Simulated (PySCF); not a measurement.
**Levels of Lr(92+) from EOM-EA-GCCSD**

Reference: closed-shell Lr(93+), [Ne]; one electron is added. Calculated with PySCF 2.14, two-component X2C-1e with screened spin-orbit coupling, an uncontracted even-tempered set (16 s from 24 bohr⁻², ratio 2.6; 14 p from 32 bohr⁻², ratio 2.6; 6 d from 33 bohr⁻², ratio 2.8; 3 f from 660 bohr⁻², ratio 2.8); frozen 1s2; the 44 highest virtual spinors dropped; of the others 52 kept and the rest restored at second order. No Breit or QED terms. Binding energies in eV.

| level | Koopmans | second order | EOM-CCSD |
| --- | --- | --- | --- |
| 3s1/2 | 16268.6 | 16269.8 | 16269.8 |
| 3p1/2 | 15990.1 | 15991.5 | 15991.5 |
| 3p3/2 | 14047.2 | 14048.2 | 14048.2 |
| 3d3/2 | 13757.2 | 13758.1 | 13758.1 |
| 3d5/2 | 13372.1 | 13372.8 | 13372.8 |

Electric-dipole lines between these computed levels:

| lower | upper | ΔE (eV) | vacuum wavelength (nm) |
| --- | --- | --- | --- |
| 3s1/2 | 3p1/2 | 278.32 | 4.455 |
| 3s1/2 | 3p3/2 | 2221.6 | 0.5581 |
| 3p1/2 | 3d3/2 | 2233.4 | 0.5551 |
| 3p3/2 | 3d3/2 | 290.09 | 4.274 |
| 3p3/2 | 3d5/2 | 675.43 | 1.836 |

For comparison, the ionisation energy of Lr(92+) is 16200 ± 400 eV (theoretical estimate listed by NIST; NIST Atomic Spectra Database, ionization energies).

Only part of the computed levels is shown.
